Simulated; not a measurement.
Calculated with an electronic-structure code (gas phase, PBE0-D4/def2-TZVP geometries, no zero-point term in ΔE). CCSD(T)/CBS is the MP2 limit (def2-TZVPP, def2-QZVPP) plus CCSD(T) − MP2 in def2-TZVPP, frozen cores. This one scheme is used for every species. Functionals use def2-TZVPP. B3LYP here is the variant with VWN-RPA as its local correlation; programs differ in this. One conformer a species, not always the lowest.

`C[SiH](O)O[SiH3]` + `C#CF` → `FC#C[SiH3]` + `C[SiH](O)O`  (formal exchange of groups at the Si–O bond)

Is it downhill or uphill in electronic energy at CCSD(T)/CBS, and by how much? (Estimate.)

The calculation gave: Uphill: ΔE = +61.4 kJ/mol.

What do these levels give: PBE-D4, ωB97X-V, B3LYP, HF/def2-TZVPP, MP2/def2-TZVPP, MP2/CBS(def2)? (Best estimate.)

Computed: PBE-D4 47.0, ωB97X-V 61.1, B3LYP 58.2, HF/def2-TZVPP 75.2, MP2/def2-TZVPP 59.0, MP2/CBS(def2) 60.1 kJ/mol.

Largest T1 diagnostic among the species: 0.013.

From PBE to PBE0 (25 % exact exchange), in def2-TZVPP and without D4, ΔE moves by +6.5 kJ/mol. In def2-TZVPP, CCSD(T) changes the Hartree–Fock value by −14.9 kJ/mol (the triples alone add −3.1 kJ/mol) and MP2 changes it by −16.2 kJ/mol. The D4 term adds +5.5 kJ/mol with B3LYP and +3.4 kJ/mol with PBE0; it sums over pairs of atoms, weighted by their polarisabilities, and B3LYP, whose exchange is more repulsive, gets the larger term.

Wall times of runs on species here (4 to 13 atoms): PBE-D4/def2-TZVPP single point (4 runs), 1.2 to 2 s each on 2 threads, plus one NVIDIA H100 GPU for one of the runs; PBE0-D4/def2-TZVP vibrational analysis (3 runs), 20 s to 1.9 min each on 2 threads. They ran on AMD EPYC 7R13 or Arm Neoverse V1 (where recorded). Some hosts and some GPUs were shared, and the program was a development build.
